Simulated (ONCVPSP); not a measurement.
Th ONCV: all-electron and pseudo phase curves

* Element: thorium
* Generator: ONCVPSP 4.0.1
* Type: optimised norm-conserving Vanderbilt (ONCV)
* Functional: PBE
* Relativity: scalar-relativistic
* Frozen core: [Xe] 4f14 5d10
* Valence charge: 12
* Reference configuration: 6s2 6p6 6d2 7s2
* Partial waves: 6s+7s: rc 2.40 bohr, ncon 4, nbas 8, qcut 4.3 1/bohr, 2 projectors; 6p: rc 2.95 bohr, ncon 3, nbas 6, qcut 4.1 1/bohr, 3 projectors, debl 1.4 Ha; 6d: rc 2.65 bohr, ncon 4, nbas 9, qcut 3.1 1/bohr, 1 projector; f scattering state at 0.08 Ha: rc 2.45 bohr, ncon 4, nbas 7, qcut 4.8 1/bohr, 1 projector
* Local potential: polynomial inside 1.65 bohr (lpopt 5, dvloc0 -1 Ha)
* Core correction: none

In the f channel the program set the typed energies aside and used -0.140 Ha.

The phase is arctan(r·R′/R) of the radial function R(r), unwrapped; energies in Ha, scanned from -3 to 5 Ha. A pole is an energy at which the radial function vanishes at the test radius. The pseudo phase is shifted by a multiple of π to meet the all-electron one at the reference energy, and phase errors are pseudo minus all-electron; the curves can meet again beyond the range given. Levels narrower than the energy grid can be missing from the lists of poles. Where the grid stepped over a known ghost or core level, its pole and its step of π were put in at the level’s energy.

| channel | radius (bohr) | reference energy (Ha) | poles, all-electron | poles, pseudo | unbroken range about the reference energy with phases within 0.05 rad | phase error 1 Ha above the reference energy (rad) |
| --- | --- | --- | --- | --- | --- | --- |
| s | 2.44 | -0.16 | -1.46, 3.28 | -1.46, -0.38, 3.26 | -0.4 to 4.9 | +0.006 |
| p | 2.99 | -0.86 | -0.71, 2.29 | -0.71, 2.29, 3.98 | below 3.6 | +0.000 |
| d | 2.69 | -0.11 | 0.79, 4.96 | 0.67, 1.88 | below 0.8 | -0.074 |
| f | 2.49 | -0.14 | 0.06, 3.24 | 0.07, 4.49 | below 0.4 | +0.247 |

Note: ghosts flagged at negative energy: s at -10.3 eV; GHOST(+) flagged for p at 107.0 eV. A true bound ghost makes a file unfit for plane-wave use.

Phases in the s channel:

```
E (Ha)  all-electron  pseudo
 -2.98         1.278   4.419
 -2.54         1.176   4.318
 -2.10         0.695   3.835
 -1.66        -1.389   1.753
 -1.22        -1.676   1.466
 -0.78        -1.805   1.336
 -0.34        -1.958  -1.957
  0.10        -2.286  -2.285
  0.54        -3.276  -3.269
  0.98        -4.156  -4.151
  1.42        -4.433  -4.430
  1.86        -4.552  -4.550
  2.30        -4.620  -4.620
  2.74        -4.667  -4.667
  3.18        -4.705  -4.706
  3.62        -4.738  -4.741
  4.06        -4.772  -4.779
  4.50        -4.811  -4.829
  4.94        -4.865  -4.915
```

The ONCVPSP run behind this took 11 s on one thread (processor not recorded).
